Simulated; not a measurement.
Reactions of C$_{2}$H$_{6}$BNOS, SMILES `CSC(=N)BO`.

Computed with an electronic-structure code on PBE0-D4/def2-TZVP structures; ΔE is electronic, products minus reactants. CCSD(T)/CBS is the MP2 limit (def2-TZVPP, def2-QZVPP) plus CCSD(T) − MP2 in def2-TZVPP, frozen cores. This one scheme is used for every species. Functionals use def2-TZVPP. B3LYP here is the variant with VWN-RPA as its local correlation; programs differ in this. Elements past krypton have def2 core potentials. For Te outer-core shells are correlated without core-valence functions, which leaves a few kJ/mol of doubt a bond. One conformer a species, not always the lowest.

```json
{"reaction": "`CSC(=N)BO` + `NCS` → `OBNCS` + `CSC=N`", "ωB97M-V (kJ/mol)": "-112", "B2PLYP (kJ/mol)": "-113", "B3LYP-D4 (kJ/mol)": "-114", "HF/CBS(def2) (kJ/mol)": "-119"}
{"reaction": "`CSC(=N)BO` + `NCCO` → `OBCCO` + `CSC(=N)N`", "ωB97M-V (kJ/mol)": "-41", "B2PLYP (kJ/mol)": "-39", "B3LYP-D4 (kJ/mol)": "-40", "HF/CBS(def2) (kJ/mol)": "-47"}
{"reaction": "`CSC(=N)BO` + CH₃NH₂ → `CNBO` + `CSC=N`", "ωB97M-V (kJ/mol)": "-113", "B2PLYP (kJ/mol)": "-115", "B3LYP-D4 (kJ/mol)": "-113", "HF/CBS(def2) (kJ/mol)": "-129"}
{"reaction": "`CSC(=N)BO` + `N[SiH3]` → `OBN[SiH3]` + `CSC=N`", "ωB97M-V (kJ/mol)": "-108", "B2PLYP (kJ/mol)": "-109", "B3LYP-D4 (kJ/mol)": "-108", "HF/CBS(def2) (kJ/mol)": "-127"}
{"reaction": "`CSC(=N)BO` + NH₃ → `N=C(N)BO` + CH₃SH", "ωB97M-V (kJ/mol)": "5", "B2PLYP (kJ/mol)": "4", "B3LYP-D4 (kJ/mol)": "5", "HF/CBS(def2) (kJ/mol)": "-23"}
{"reaction": "`CSC(=N)BO` + `[SiH3]N[SiH3]` → `OBN([SiH3])[SiH3]` + `CSC=N`", "ωB97M-V (kJ/mol)": "-102", "B2PLYP (kJ/mol)": "-99", "B3LYP-D4 (kJ/mol)": "-100", "HF/CBS(def2) (kJ/mol)": "-112"}
{"reaction": "`CSC(=N)BO` + H₂Te → `OB[TeH]` + `CSC=N`", "ωB97M-V (kJ/mol)": "-32", "B2PLYP (kJ/mol)": "-37", "B3LYP-D4 (kJ/mol)": "-33", "HF/CBS(def2) (kJ/mol)": "-43"}
{"reaction": "`CSC(=N)BO` + `BCCl` → `BC(Cl)BO` + `CSC=N`", "ωB97M-V (kJ/mol)": "-22", "B2PLYP (kJ/mol)": "-19", "B3LYP-D4 (kJ/mol)": "-19", "HF/CBS(def2) (kJ/mol)": "-20"}
```

(1) Give the CCSD(T)/CBS values in the same order. (Best estimate.)

Largest T1 diagnostic: 0.015, for `CSC(=N)BO`.

Results:

(1) The program gave: -108, -34, -109, -106, 12, -100, -37, -20 kJ/mol.

Wall times of runs on species here (3 to 13 atoms): PBE0-D4/def2-TZVPP single point (20 runs), 0.25 to 7.5 s each on 2 to 4 threads; B97M-V/def2-TZVPP single point (14 runs), 0.9 to 18 s each on 2 to 4 threads; wB97M-V/def2-TZVPP single point (20 runs), 0.95 to 23 s each on 2 to 4 threads; MP2/def2-QZVPP single point (13 runs), 4.9 to 38 s each on 2 to 4 threads; PBE0-D4/def2-TZVP relaxation (20 runs), 1.4 to 80 s each on 2 to 4 threads, plus one NVIDIA H100 GPU for one of the runs; PBE0-D4/def2-TZVP vibrational analysis (14 runs), 1.5 s to 4.9 min each on 2 to 4 threads. They ran on various AMD EPYC, Arm Neoverse and Intel Xeon processors (where recorded). Some hosts and some GPUs were shared, and the program was a development build.
